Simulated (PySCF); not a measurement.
# Ions at one geometry of [Lr(NH3)]3+

PySCF 2.14.0, RKS PBE0, Lr Stuttgart RSC 1997 with ECP60, N def2-SVP, H def2-SVP; non-relativistic Hamiltonian with scalar-relativistic core potentials where named; density fitting; no spin-orbit coupling; singlets restricted, open shells unrestricted. The geometry is relaxed for charge +3, singlet, vacuum:

```xyz
5

Lr    0.0000    0.0000   -0.0250
N     0.0000    0.0000    2.2438
H     0.9449    0.0000    2.6984
H    -0.4725    0.8183    2.6984
H    -0.4724   -0.8183    2.6984
```

Energies count from the relaxed state; an electron taken off or put on is at rest in vacuum. Charges and spins are Mulliken's.

```
                     state  energy (eV)  spin squared  charge on Lr1 (e)  spin on Lr1 (e)  dipole about the centre of mass (D)
charge +3, singlet, vacuum         0.00          0.00               2.43             0.00                                 5.46
charge +4, doublet, vacuum        31.42          0.75               2.81             0.11                                12.39
```

What does the state charge +2, doublet, vacuum give?

energy (eV) -19.03, spin squared 0.75, charge on Lr1 (e) 1.58, spin on Lr1 (e) 0.97, dipole about the centre of mass (D) 5.03.

With an electron taken off (doublet) the charges change, summed by element, by Lr +0.37 e, N +0.34 e, H +0.29 e. The vertical ionisation energy is 31.42 eV, against −ε(HOMO) = 28.53 eV of the relaxed state. The level lies 2.9 eV too high, as is usual for semilocal functionals and global hybrids, which keep a self-interaction error.

With an electron put on (doublet) the charges change, summed by element, by Lr -0.85 e, N +0.01 e, H -0.16 e. The vertical electron affinity is 19.03 eV, against −ε(LUMO) = 21.25 eV of the relaxed state.

Open shells may have lower solutions than those found.

No other spin state of this charge was computed.

Timing: 5 timed runs behind this (inputs of 5 atoms) took 3.7 to 48 s of wall time each (median 14 s), on 2 threads of Intel Xeon Platinum 8375C (Ice Lake). The hosts were shared, so the times are rough.
